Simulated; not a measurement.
The structure below was handed to an optimiser as a first guess. Li2O4, start arrangement: planar triangle, atoms in the order Li-Li-O-O-O-O.

```xyz
6

Li    -1.6840    -0.9739     0.0000
Li     0.0000    -0.9739     0.0000
O      1.6840    -0.9739     0.0000
O      0.8420     0.4912     0.0000
O      0.0000     1.9394     0.0000
O     -0.8420     0.4912     0.0000
```
Charge 0, spin multiplicity 1.

The numbers are results of PBE0-D3(BJ)/def2-TZVP, restricted, not measurements.

After 29 energy evaluations the energy has fallen by 230.3 kcal/mol and the atoms rearrange to a network that is three-dimensional, 10 bonds (2 Li with 4 neighbours, 4 O with 3 neighbours). Against the start: No longer counted as bonds: Li1–Li2 (1.68 → 2.72 Å). Newly counted as bonds: Li1–O3 (3.37 → 1.88 Å), Li1–O4 (2.92 → 1.88 Å), Li1–O5 (3.36 → 1.88 Å), Li2–O5 (2.91 → 1.88 Å), O3–O4 (1.69 → 1.33 Å), O5–O6 (1.68 → 1.33 Å). The end point (D2h): minimum.

Final geometry:
Distances (Å): Li1–O3 1.883, Li1–O4 1.884, Li1–O5 1.883, Li1–O6 1.884, Li2–O3 1.883, Li2–O4 1.884, Li2–O5 1.883, Li2–O6 1.884, O3–O4 1.328, O5–O6 1.328; angles (°): O3–Li1–O4 41.3, O3–Li1–O5 73.4, O3–Li1–O6 87.7, O4–Li1–O5 87.7, O4–Li1–O6 73.2, O5–Li1–O6 41.3, O3–Li2–O4 41.3, O3–Li2–O5 73.3, O3–Li2–O6 87.7, O4–Li2–O5 87.7, O4–Li2–O6 73.2, O5–Li2–O6 41.3, Li1–O3–Li2 92.3, Li1–O3–O4 69.4, Li2–O3–O4 69.4, Li1–O4–Li2 92.2, Li1–O4–O3 69.3, Li2–O4–O3 69.3, Li1–O5–Li2 92.3, Li1–O5–O6 69.4, Li2–O5–O6 69.4, Li1–O6–Li2 92.2, Li1–O6–O5 69.3, Li2–O6–O5 69.3.

The run left the plane of its flat start without a push: numerical noise or an electronic solution of lower symmetry broke it. The multiplicity was held at 1; other spin states were not compared, and one may lie lower. Bonds are judged by distance (1.2 times the sum of covalent radii, 1.32 for bridging hydrogen, 1.5 where pieces are held stiffly; atoms across a flat four-ring of two O, N, S or halogen bridges, and doubly bridged s-block atoms, are not joined).
